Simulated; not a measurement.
The numbers below are computed, except where a source is named.
Species: Lr XCVIII. Configuration: [He] 2s2 2p2. Level of theory: Dirac Kohn-Sham, BLYP, spin-unpolarised, spherical densities, finite nucleus; open shells fill j = l - 1/2 first; Fermi nuclear charge, rms radius 5.95 fm (estimated from 0.836 A^(1/3) + 0.57 fm) (a radial shooting solver on a logarithmic mesh with Libxc functionals).

Radial electron density D(r) = 4 pi r^2 rho(r):

| r (bohr) | D(r) (e/bohr) |
|---|---|
| 0.0008561 | 34.70 |
| 0.0009349 | 38.45 |
| 0.001029 | 42.92 |
| 0.001124 | 47.38 |
| 0.001237 | 52.65 |
| 0.001362 | 58.35 |
| 0.001487 | 63.96 |
| 0.001637 | 70.49 |
| 0.001787 | 76.84 |
| 0.001967 | 84.13 |
| 0.002165 | 91.75 |
| 0.002365 | 98.97 |
| 0.002603 | 107.0 |
| 0.002842 | 114.5 |
| 0.003129 | 122.5 |
| 0.003444 | 130.4 |
| 0.003761 | 137.2 |
| 0.00414 | 144.1 |
| 0.004521 | 149.7 |
| 0.004976 | 154.7 |
| 0.005477 | 158.5 |
| 0.005981 | 160.7 |
| 0.006584 | 161.4 |
| 0.00719 | 160.5 |
| 0.007914 | 157.8 |
| 0.008711 | 153.2 |
| 0.009513 | 147.4 |
| 0.01047 | 139.8 |
| 0.01153 | 131.2 |
| 0.01259 | 122.7 |
| 0.01385 | 113.6 |
| 0.01513 | 105.7 |
| 0.01665 | 98.24 |
| 0.01833 | 92.41 |
| 0.02002 | 88.74 |
| 0.02204 | 86.61 |
| 0.02406 | 86.12 |
| 0.02649 | 86.68 |
| 0.02916 | 87.58 |
| 0.03184 | 87.90 |
| 0.03505 | 86.84 |
| 0.03827 | 83.95 |
| 0.04212 | 78.33 |
| 0.04637 | 70.19 |
| 0.05063 | 60.92 |
| 0.05574 | 49.64 |
| 0.06086 | 39.11 |
| 0.067 | 28.37 |
| 0.07375 | 19.20 |
| 0.08053 | 12.55 |
| 0.08864 | 7.291 |
| 0.0968 | 4.092 |
| 0.1066 | 1.981 |
| 0.1173 | 0.8607 |
| 0.1281 | 0.3612 |
| 0.141 | 0.1237 |
| 0.154 | 0.04096 |
| 0.1695 | 0.01062 |

D(r) has 2 maxima, at r = 0.00653, 0.0313 bohr, and minima at 0.0239 bohr, inside which lie 2.68 electrons.

The calculation behind this needed 0.03 s of wall time on one thread (processor not recorded).
